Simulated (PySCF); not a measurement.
## Ce(III) with different ligands

Computed with PySCF 2.14.0, r2SCAN, def2-SVP on the ligands, density fitting, scalar-relativistic core potentials, no spin-orbit coupling, vacuum. The metal has lcecp-1-SVP with ECP47. Each complex is relaxed within the symmetry of a template of the same shape. Distances are means of the shortest metal–ligand contacts, charges and spins Mulliken's; removal energies are rigid, with the ligand's formal charge and no counterpoise, so too large; for an anion taken off a cation in vacuum most of it is the attraction of opposite charges, and multiply charged cations can part far more cheaply with an electron moved from ligand to metal. lcecp potentials hold a fixed number of 4f electrons in the core, out of states, spins and gaps. Ligands: amd formamidinate.

(1) Order these by the energy to remove one first-named ligand, lowest first.
A. Ce(CH3)3
B. Ce(amd)3
C. Ce(OH)3
D. Ce(HCS2)3

(2) What else do they give?

Moved off a saddle point of the template and relaxed again: Ce(CH3)3. One start shape was tried for each, so a minimum needn't be the lowest isomer.

Results:

(1) D (7.73), B (8.90), A (9.00), C (10.65).

(2) 
```
  complex  point group  M–first ligand (Å)  charge on M (e)  dipole (D)  removal of one first-named ligand (eV)  unstable modes (below −25 cm⁻¹)
 Ce(CH3)3           C3               2.474             1.13        4.78                                    9.00                        not given
 Ce(amd)3          D3h               2.527             1.15        0.00                                    8.90                        not given
Ce(HCS2)3          D3h               2.925             1.19        0.00                                    7.73                        not given
  Ce(OH)3          C3v               2.156             1.13        1.81                                   10.65                        not given
```

Time and hardware: 12 timed runs behind this (inputs of 7 to 19 atoms) needed 1.5 s to 5.9 min of wall time each (median 30 s), on 2 to 4 threads of various AMD EPYC and Arm Neoverse processors. The hosts were shared with other jobs.
